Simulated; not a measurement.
Reactions of C₂H₄ClFSSi (`CC(=S)[SiH](F)Cl`).

Calculated with an electronic-structure code (gas phase, PBE0-D4/def2-TZVP geometries, no zero-point term in ΔE). CCSD(T)/CBS adds triple-zeta CCSD(T) − MP2 to the extrapolated MP2 energy (def2 sets, frozen cores). This one scheme is used for every species. Functionals use def2-TZVPP. Each species was taken in one conformer, which may not be the lowest.

```tsv
reaction	CCSD(T)/CBS(def2) (eV)
`CC(=S)[SiH](F)Cl` + NH₃ → `N[SiH](F)Cl` + `CC=S`	-0.70
`CC(=S)[SiH](F)Cl` + H₂O → `CC(O)=S` + `F[SiH2]Cl`	0.10
`CC(=S)[SiH](F)Cl` + `CCF` → `C[C@H](F)[Si@H](F)Cl` + `CC=S`	0.25
`CC(=S)[SiH](F)Cl` + `N=C=O` → `O=C=N[SiH](F)Cl` + `CC=S`	?
```

Q: Fill in the missing values. (Estimate.)

A: The calculation gave: `CC(=S)[SiH](F)Cl` + `N=C=O` → `O=C=N[SiH](F)Cl` + `CC=S`: -1.01 eV.

Largest T1 diagnostic: 0.018, for `N=C=O`.

Wall-clock times of runs on species here: PBE0-D4/def2-TZVP vibrational analysis (10 runs), 0.8 s to 8 min each. They ran on 2 to 4 threads of AMD EPYC 7R13 or Arm Neoverse V1 (where recorded). Some shared hosts; development build.
